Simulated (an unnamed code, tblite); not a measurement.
Series (Me2GaX)2: gap (eV) at several levels, gas phase, relaxed structures; the unnamed code, xTB through tblite. Core potentials for Sb, Te in the def2 sets, no spin–orbit coupling. The structures are stationary points that may keep the symmetry of their start.

```
                       species    state            geometry  GFN2-xTB  PBE-D4/def2-SVP  PBE-D4/def2-TZVP  r2SCAN-D4/def2-TZVP  PBE0-D4/def2-SVP  PBE0-D4/def2-TZVP
  (Me2Ga-mu-Br)2 (C4H12Br2Ga2)  singlet  r2SCAN-D4/def2-SVP      5.17             5.65              5.51                 6.06              7.69               7.61
(Me2Ga-mu-NCS)2 (C6H12Ga2N2S2)  singlet  r2SCAN-D4/def2-SVP      3.32             3.83              3.77                 4.17              5.79               5.72
(Me2Ga-mu-SbH2)2 (C4H16Ga2Sb2)  singlet  r2SCAN-D4/def2-SVP      2.58             3.53              3.47                 3.77              4.97               4.90
  (Me2Ga-mu-SMe)2 (C6H18Ga2S2)  singlet     PBE-D4/def2-SVP      4.63             5.20              4.95                 5.45              7.24               6.94
```

Q: Estimate the rows for (Me2Ga-mu-CCH)2 (C8H14Ga2) (singlet, PBE-D4/def2-SVP geometry); (Me2Ga-mu-TeMe)2 (C6H18Ga2Te2) (singlet, PBE0-D4/def2-SVP geometry).

A: 
| species | state | geometry | GFN2-xTB | PBE-D4/def2-SVP | PBE-D4/def2-TZVP | r2SCAN-D4/def2-TZVP | PBE0-D4/def2-SVP | PBE0-D4/def2-TZVP |
| --- | --- | --- | --- | --- | --- | --- | --- | --- |
| (Me2Ga-mu-CCH)2 (C8H14Ga2) | singlet | PBE-D4/def2-SVP | 3.86 | 4.18 | 4.15 | 4.53 | 6.23 | 6.17 |
| (Me2Ga-mu-TeMe)2 (C6H18Ga2Te2) | singlet | PBE0-D4/def2-SVP | 3.97 | 4.03 | 3.85 | 4.26 | 5.84 | 5.62 |

Over the 6 species that have every level, the mean is 3.92 at GFN2-xTB, 4.40 at PBE-D4/def2-SVP, 4.28 at PBE-D4/def2-TZVP, 4.71 at r2SCAN-D4/def2-TZVP, 6.30 at PBE0-D4/def2-SVP, 6.16 at PBE0-D4/def2-TZVP. Orbital gaps grow with the share of exact exchange and aren't one observable across functionals.

Cost: timed runs behind this, on Arm Neoverse V1 or Arm Neoverse V2. Among them: PBE-D4/def2-SVP relaxation in the unnamed code (2 runs, 24 to 28 atoms), 14 to 29 s each on 4 threads; r2SCAN-D4/def2-TZVP single point in the unnamed code (8 runs, 20 to 28 atoms), 16 s to 3.2 min each on 4 threads; PBE0-D4/def2-SVP relaxation in the unnamed code (28 atoms), 2.5 min on 4 threads. The hosts were shared, so the times are rough. The unnamed code was a development build.
